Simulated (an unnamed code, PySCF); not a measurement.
C₃H₈GeO, SMILES C/C=C/[O][GeH3]. Atoms are numbered in the order given.

```xyz
13

C      3.5396    -0.6988     0.4993
C      2.3809     0.1826     0.1423
C      1.1365    -0.2657    -0.0610
O      0.1096     0.5430    -0.4375
Ge    -1.6080     0.1290    -0.0801
H      4.0017    -0.3961     1.4558
H      3.2331    -1.7528     0.5949
H      4.3383    -0.6518    -0.2623
H      2.5582     1.2578     0.0273
H      0.9008    -1.3377     0.0398
H     -1.8688     0.3109     1.4297
H     -1.8415    -1.3382    -0.5006
H     -2.4143     1.1191    -0.9294
```
Charge 0, spin multiplicity 1.

Geometry optimised at B3LYP-D3(BJ)/def2-SVP. The structure was generated by enumeration; whether it is a known compound was not checked. Other conformers were not sampled.

Two levels are set side by side: PBE-D3(BJ)/def2-SVP (unnamed code) and B3LYP-D3(BJ)/def2-SVP (unnamed code). Each level has its own optimised geometry; the coordinates shown are those of the second. Frequencies come from the Hessian of PySCF at each geometry. Differences are taken from unrounded values.

| quantity | B3LYP-D3(BJ) | PBE-D3(BJ) | PBE-D3(BJ) minus B3LYP-D3(BJ) |
|---|---|---|---|
| mean bond length (Å) | 1.344 | 1.352 | 0.008 |
| bond C1–C2 (Å) | 1.499 | 1.499 | 0.000 |
| bond C2–C3 (Å) | 1.338 | 1.349 | 0.010 |
| bond C3–O4 (Å) | 1.360 | 1.365 | 0.005 |
| bond O4–Ge5 (Å) | 1.803 | 1.818 | 0.015 |
| bond C1–H6 (Å) | 1.104 | 1.112 | 0.008 |
| bond C1–H7 (Å) | 1.102 | 1.109 | 0.007 |
| bond C1–H8 (Å) | 1.105 | 1.112 | 0.008 |
| bond C2–H9 (Å) | 1.096 | 1.104 | 0.008 |
| bond C3–H10 (Å) | 1.102 | 1.111 | 0.009 |
| bond Ge5–H11 (Å) | 1.543 | 1.553 | 0.010 |
| bond Ge5–H12 (Å) | 1.544 | 1.554 | 0.010 |
| bond Ge5–H13 (Å) | 1.534 | 1.543 | 0.009 |
| highest harmonic wavenumber (cm⁻¹) | 3158 | 3095 | -64 |
| mean harmonic wavenumber (cm⁻¹) | 1295 | 1259 | -36 |
| zero-point energy (kcal/mol) | 61.10 | 59.40 | -1.70 |

Exact exchange shortens and stiffens bonds; PBE has none. Differences between two approximate levels are no errors against the true value.
